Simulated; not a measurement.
A nudged elastic band was laid between two geometries of BFH$_{4}$SSi (8 atoms, charge 0, multiplicity 1).

All numbers below come from an electronic-structure code, RKS PBE-D4/cc-pVDZ.

| Item | Value |
| --- | --- |
| movable images | 7 |
| climbing image | yes |
| spring | 5.0 eV/Å² |
| optimiser | quadratic models (default) |
| start path | IDPP |
| force threshold | 0.03 eV/Å |
| iteration limit | 60 |
| end points | relaxed |

Image 0:

```xyz
8
Properties=species:S:1:pos:R:3
F -2.115 0.066 0.798
B -0.917 -0.393 0.365
Si 0.519 0.919 -0.237
S -0.722 -2.201 0.370
H 0.027 1.750 -1.400
H 0.884 1.863 0.885
H 1.767 0.184 -0.669
H 0.556 -2.187 -0.113
```

Image 8:

```xyz
8
Properties=species:S:1:pos:R:3
F -1.832 -0.119 0.705
B -0.594 -0.419 0.245
Si 0.699 1.054 -0.306
S -0.092 -2.155 0.118
H 0.108 1.871 -1.432
H 0.962 1.986 0.854
H 2.013 0.474 -0.769
H -1.265 -2.691 0.585
```

(1) Which bonds break or form, and what moves?

(2) What energy profile does the band end with?

(3) What is the geometry of the highest image?

(4) What are the harmonic wavenumbers there?

Results:

(1) No bond is made or broken. The dihedral Si3–B2–S4–H8 goes from 0 to -180°.

(2) The forces met the threshold. The highest image is number 4 of 0 to 8, 12.9 kcal/mol above the first end and 13.2 kcal/mol above the last; the last end lies 0.3 kcal/mol below the first. A vibrational analysis at the climbing image gives one clearly imaginary mode, 440i cm⁻¹: a first-order saddle point.

```csv
image,path coordinate (Å),energy (kcal/mol),dihedral Si3–B2–S4–H8 (°)
0,0.00,0.0,0
1,0.58,0.1,2
2,1.15,1.1,19
3,1.73,7.9,59
4,2.31,12.9,92
5,3.08,6.0,135
6,3.86,0.5,175
7,4.64,0.0,-177
8,5.42,-0.3,-180
```

(3) 
```xyz
8
Properties=species:S:1:pos:R:3
F -1.295 -0.103 1.706
B -0.676 -0.371 0.545
Si 0.449 1.024 -0.421
S -0.907 -2.076 -0.201
H -0.147 1.236 -1.794
H 0.554 2.355 0.285
H 1.837 0.457 -0.613
H 0.186 -2.522 0.493
```

(4) 440i, 94, 148, 293, 303, 442, 520, 532, 714, 803, 882, 889, 899, 1234, 2128, 2140, 2149, 2597 cm⁻¹.

Time of the run: 7.5 min on 1 thread of Arm Neoverse V1 (shared host), peak memory 0.15 GiB.
